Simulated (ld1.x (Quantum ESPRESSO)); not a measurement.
**Tb (Z = 65) TM: all-electron and pseudo phase curves**

- Element: Tb (Z = 65)
- Generator: ld1.x (Quantum ESPRESSO) 7.5
- Type: norm-conserving Troullier–Martins (Kleinman–Bylander form)
- Functional: LDA (PZ)
- Relativity: fully relativistic
- Frozen core: [Kr] 4d10
- Valence charge: 19
- Reference configuration: 4f8.5 5s2 5p6 5d0.5 6s2 6p0
- Partial waves: 5s (bound): rc 2.20 bohr; 5p (bound): rc 2.35 bohr; 4f (bound): rc 1.40 bohr; 5d (bound): rc 2.55 bohr
- Local potential: the d channel
- Core correction: a·sin(br)/r model core, default radius (core density twice the valence density)

Open shells are filled in proportion to 2j + 1 (rel_dist='average').

Occupied shells without a wave of their own: 6s. They enter only through the test configuration that unscreens the potential, and ld1.x also counts them in the model core charge.

The phase is arctan(r·u′/u) with u = r·R(r), unwrapped; energies in Ry, scanned from -6 to 5 Ry. A pole is an energy at which the radial function vanishes at the test radius. The pseudo phase is shifted by a multiple of π to meet the all-electron one at the reference energy, and phase errors are pseudo minus all-electron; the curves can meet again beyond the range given. Levels narrower than the energy grid can be missing from the lists of poles.

Task: For each channel, where are the poles, and over which energies does the pseudopotential scatter like the atom?

Result:

```csv
channel,radius (bohr),reference energy (Ry),"poles, all-electron","poles, pseudo",unbroken range about the reference energy with phases within 0.05 rad,phase error 1 Ry above the reference energy (rad)
s,2.74,-3.63,"-3.55, 3.24","-3.55, 3.75",below -0.6,+0.003
p1/2,2.74,-2.18,"-2.00, 4.42","-2.00, 3.76",below 0.3,-0.003
p3/2,2.74,-1.85,"-1.59, 4.90",-1.58,below 0.0,+0.015
d3/2,2.74,-0.16,0.83,0.87,not even at the reference energy,+0.010
d5/2,2.74,-0.14,0.90,0.87,-0.2 to 2.8,-0.008
f5/2,2.74,-0.48,"-0.44, 3.96","-0.44, 4.50",below 1.1,+0.012
f7/2,2.74,-0.42,"-0.38, 3.99","-0.38, 4.53",below 1.1,+0.013
```

The potential misses its own reference levels by up to 0.3 eV. ld1.x takes every shell without a wave as core, so the model core holds the 6s electrons as well and exchange and correlation see them twice. This cancels in the reference configuration, but the file is broken for other ones, and its errors say nothing about a proper core correction.

Phases in the f7/2 channel:

```json
{"E (Ry)": "-6.00", "all-electron": "1.430", "pseudo": "1.430"}
{"E (Ry)": "-5.48", "all-electron": "1.424", "pseudo": "1.424"}
{"E (Ry)": "-4.96", "all-electron": "1.417", "pseudo": "1.417"}
{"E (Ry)": "-4.44", "all-electron": "1.410", "pseudo": "1.410"}
{"E (Ry)": "-3.92", "all-electron": "1.401", "pseudo": "1.401"}
{"E (Ry)": "-3.40", "all-electron": "1.391", "pseudo": "1.391"}
{"E (Ry)": "-2.88", "all-electron": "1.378", "pseudo": "1.378"}
{"E (Ry)": "-2.36", "all-electron": "1.362", "pseudo": "1.362"}
{"E (Ry)": "-1.84", "all-electron": "1.341", "pseudo": "1.342"}
{"E (Ry)": "-1.32", "all-electron": "1.311", "pseudo": "1.312"}
{"E (Ry)": "-0.80", "all-electron": "1.248", "pseudo": "1.250"}
{"E (Ry)": "-0.28", "all-electron": "-1.763", "pseudo": "-1.760"}
{"E (Ry)": "0.24", "all-electron": "-1.922", "pseudo": "-1.915"}
{"E (Ry)": "0.76", "all-electron": "-2.065", "pseudo": "-2.046"}
{"E (Ry)": "1.28", "all-electron": "-2.395", "pseudo": "-2.322"}
{"E (Ry)": "1.80", "all-electron": "-3.373", "pseudo": "-3.110"}
{"E (Ry)": "2.32", "all-electron": "-4.222", "pseudo": "-4.066"}
{"E (Ry)": "2.84", "all-electron": "-4.499", "pseudo": "-4.418"}
{"E (Ry)": "3.36", "all-electron": "-4.623", "pseudo": "-4.564"}
{"E (Ry)": "3.88", "all-electron": "-4.699", "pseudo": "-4.646"}
{"E (Ry)": "4.40", "all-electron": "-4.758", "pseudo": "-4.701"}
{"E (Ry)": "4.92", "all-electron": "-4.814", "pseudo": "-4.745"}
```

Cost: the calculation behind this took 3.9 s of wall time on one thread (processor not recorded).
